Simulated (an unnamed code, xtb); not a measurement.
One start, two levels: [NbCl4]+ (intended: SMILES [Cl][Nb+]([Cl])([Cl])[Cl]), every atom displaced at random, sigma 0.20 A.

```xyz
5

Nb    -0.0810    -0.1708     0.3125
Cl     0.1181     0.5370    -2.2007
Cl     0.3752     1.6105     1.1604
Cl    -1.9210    -0.7373     0.1740
Cl     1.5087    -1.2393     0.5538
```
Charge +1, spin multiplicity 1.

With GFN2-xTB (xtb) the first stationary point (minimum) lies 50.4 kcal/mol below the start; the intended bonds are there; point group Td.

### Question
What does PBE0/def2-TZVP with def2 ECPs, restricted (unnamed code) give from the same start?

### Answer
The same connectivity: the first stationary point (minimum) lies 104.6 kcal/mol below the start; the intended bonds are there; point group Td.
Bonds (Å): Nb1–Cl2 2.195, Nb1–Cl3 2.195, Nb1–Cl4 2.195, Nb1–Cl5 2.195; angles (°): Cl2–Nb1–Cl3 109.5, Cl2–Nb1–Cl4 109.5, Cl2–Nb1–Cl5 109.5, Cl3–Nb1–Cl4 109.5, Cl3–Nb1–Cl5 109.5, Cl4–Nb1–Cl5 109.5.  Bonds are judged by distance (1.2 times the sum of covalent radii, 1.32 for bridging hydrogen, 1.5 where pieces are held stiffly; atoms across a flat four-ring of two O, N, S or halogen bridges, and doubly bridged s-block atoms, are not joined).
